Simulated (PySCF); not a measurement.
Al(Cl)2(Me)(NH3) (CH₆AlCl₂N), SMILES N.[CH3][Al]([Cl])[Cl] (of its parts, which are bonded in the computed structure), neutral, multiplicity 1.

Coordinates come from a PBE0-D3(BJ)/def2-SVP optimisation. The structure was generated by enumeration; whether it is a known compound was not checked.

Vertical ionisation energy (IE) and electron affinity (EA) in eV. Rows of orbital energies are one-electron estimates. Where ΔSCF, EOM or ADC give a negative EA the extra electron is unbound and the value depends on the basis.

| level | IE | EA |
|---|---|---|
| −ε(HOMO), −ε(LUMO), B3LYP/def2-TZVP (PySCF) | 7.71 | 0.69 |
| −ε(HOMO), −ε(LUMO), PBE/def2-TZVP (PySCF) | 6.63 | 1.13 |
